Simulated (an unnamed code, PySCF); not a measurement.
The unnamed-code input:
Unnamed-code input:
```yaml
crystal:
  periodic: [false, false, false]
  atoms:
    - {symbol: Cl, position_ang: [1.90058336, -1.96485343, -0.55721333]}
    - {symbol: Si, position_ang: [1.06146558, -0.22732936, -0.20031805]}
    - {symbol: Cl, position_ang: [2.28984178, 1.20640852, 0.33048083]}
    - {symbol: Si, position_ang: [-1.33409004, 0.01849011, -0.38242684]}
    - {symbol: Cl, position_ang: [-2.13906946, -1.00200039, 1.12123920]}
    - {symbol: Cl, position_ang: [-1.73071141, 1.96538221, -0.31527312]}
    - {symbol: H, position_ang: [-1.63421017, -0.56017836, -1.68854230]}
basis:
  gaussian:
    orbitals: STO-3G
total_charge: 1
magnetization: {spin_polarized: false}
correlation: {method: mp2, electrons: outside_noble_gas}
accuracy: high
```

Question: Give the equivalent PySCF input.

Answer: Several could match; the one computed here: 
```python
from pyscf import gto, scf, mp

mol = gto.M(
    atom='''
Cl    1.90058336   -1.96485343   -0.55721333
Si    1.06146558   -0.22732936   -0.20031805
Cl    2.28984178    1.20640852    0.33048083
Si   -1.33409004    0.01849011   -0.38242684
Cl   -2.13906946   -1.00200039    1.12123920
Cl   -1.73071141    1.96538221   -0.31527312
H    -1.63421017   -0.56017836   -1.68854230
''',
    basis='sto-3g',
    charge=1,
    verbose=3,
)

mf = scf.RHF(mol)
mf.kernel()

pt = mp.MP2(mf, frozen=30)
pt.kernel()
print('E(MP2) = %.10f' % pt.e_tot)
```

Both were run: the unnamed code gave -2390.155540 Eh and PySCF -2390.155540 Eh, 0.000 mEh apart.
